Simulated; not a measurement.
Reactions of CH₈BFSi₂ (`CB[SiH2][SiH2]F`).

Calculated with an electronic-structure code (gas phase, PBE0-D4/def2-TZVP geometries, no zero-point term in ΔE). CBS: MP2 limit from def2 TZ/QZ plus the TZ coupled-cluster correction, frozen cores. This one scheme is used for every species. Functionals use def2-TZVPP. For Se outer-core shells are correlated without core-valence functions, which leaves a few kJ/mol of doubt a bond. Scalar relativity is left out up to krypton. Each species was taken in one conformer, which may not be the lowest.

```
                                                             reaction  PBE0-D4 (eV)  CCSD(T)/CBS(def2) (eV)
      `CB[SiH2][SiH2]F` + `[SiH3]Cl` → `CB[SiH2]Cl` + `F[SiH2][SiH3]`          0.07                    0.07
                              `CB[SiH2][SiH2]F` → `BC(F)[SiH2][SiH3]`          2.13                    2.25
              `CB[SiH2][SiH2]F` + `NC=O` → `O=C[SiH2][SiH2]F` + `CBN`         -0.77                   -0.99
                            `CB[SiH2][SiH2]F` → `BC(F)([SiH3])[SiH3]`          2.19                    2.17
        `CB[SiH2][SiH2]F` + `OC(F)Cl` → `F[SiH2]C(F)Cl` + `CB[SiH2]O`         -0.72                   -0.98
          `CB[SiH2][SiH2]F` + `C=COCC` → `CBOCC` + `C=C[SiH2][SiH2]F`         -1.96                   -2.13
                `CB[SiH2][SiH2]F` + `OCF` → `FCO[SiH2]F` + `CB[SiH3]`         -0.88                   -1.08
          `CB[SiH2][SiH2]F` + `[AlH3]` → `CB[SiH2][SiH2][AlH2]` + H–F          0.82                    0.99
              `CB[SiH2][SiH2]F` + `CSCF` → `CBSCF` + `C[SiH2][SiH2]F`         -1.53                   -1.57
`CB[SiH2][SiH2]F` + `[AlH2][SeH]` → `F[SiH2][SeH]` + `CB[SiH2][AlH2]`          0.45                    0.47
```

Largest T1 diagnostic: 0.016, for `NC=O`.

Wall times of runs on species here (2 to 15 atoms): PBE0-D4/def2-TZVPP single point (27 runs), 0.15 to 6 s each; PBE0-D4/def2-TZVP relaxation (27 runs), 0.76 s to 1.9 min each; PBE0-D4/def2-TZVP vibrational analysis (23 runs), 1.2 s to 5.3 min each; CCSD(T)/def2-TZVPP single point (27 runs), 0.25 s to 20 min each. They ran on 2 to 4 threads of various AMD EPYC, Arm Neoverse and Intel Xeon processors (where recorded). Some hosts were shared with other jobs. The program was a development build.
